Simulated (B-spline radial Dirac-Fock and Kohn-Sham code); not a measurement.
**Auger decay of the N3 hole in Ra²⁺**

System: the Ra²⁺ ion, configuration 1s2 2s2 2p6 3s2 3p6 3d10 4s2 4p6 4d10 4f14 5s2 5p6 5d10 6s2 6p6, inside a Watson sphere of charge -2 and radius 2.2 Å (a model of the Madelung potential; inside it an electron's potential energy is raised by 13.1 eV).

These are calculated numbers from a radial atomic solver; the model is independent-particle rates on relativistic LDA orbitals of the hole state (multipoles up to L = 3, Coulomb Auger matrix elements, transition energies from Dirac-Fock). Kinetic energies are configuration averages from the vacuum level; the two-hole energies are estimated from single-hole states.

```csv
transition,kinetic energy (eV),width (meV),share (%)
N3-N4O2,12.46,162,1.8
N3-N5O2,45.40,1160,12.7
N3-N4O3,52.73,491,5.4
N3-N5O3,86.19,1340,14.6
N3-N4O4,143.1,159,1.7
N3-N4O5,148.7,252,2.8
N3-N5O4,175.9,1110,12.1
N3-N5O5,182.3,1330,14.6
N3-N4P3,213.3,61.5,0.7
N3-N5P1,220.6,195,2.1
N3-N5P2,239.4,172,1.9
N3-N5P3,246.6,185,2.0
N3-N6N7,273.5,65.4,0.7
N3-N6O1,307.5,76.9,0.8
N3-N7O1,315.5,176,1.9
N3-N7O2,374.5,147,1.6
N3-N6O3,407.2,491,5.4
N3-N7O3,415.2,599,6.5
N3-N6O5,503.1,77.5,0.8
N3-N7O5,511.2,100,1.1
N3-O3O3,537.3,62.5,0.7
N3-N7P3,575.6,64.3,0.7
N3-O3O4,626.3,70.5,0.8
N3-O3O5,633.2,94.7,1.0
```

Coster-Kronig rates are the weakest part of this model and often come out 1.5 to 2.5 times too large. The listed channels hold 95 % of the non-radiative rate. Summed by principal shells, of 9.14 eV in all: NNO 84.8 %, NNP 9.3 %, NOO 3.9 %, NNN 1.2 %, NOP 0.7 %.
